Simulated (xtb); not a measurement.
The xtb input:
```
$ xtb mol.xyz --gfn 1 --uhf 1 --json

# file mol.xyz
9

C     -1.45006822    -1.07167082    -0.63158736
C     -0.25920185    -0.56808578    -0.50436756
C      0.13180099     0.47529935     0.45030056
C      1.36582743     0.95156397     0.53475037
H     -2.41592108    -0.96137587    -0.19544851
H      0.55153888    -0.91673113    -1.13669287
H     -0.65429776     0.84357236     1.09483111
H      2.15903411     0.59378581    -0.10123445
H      1.62949575     1.71810851     1.24396860
```

Problem. Predict the Mulliken charges in atom order from GFN1-xTB (xtb).

Solution. C1 -0.09, C2 -0.02, C3 -0.01, C4 -0.08, H5 0.05, H6 0.04, H7 0.03, H8 0.03, H9 0.04

Problem. What is the computed dipole moment (GFN1-xTB)?

Solution. 0.83 D

Problem. Estimate the total energy that GFN1-xTB returns for this input.

Solution. -10.9862 Eh
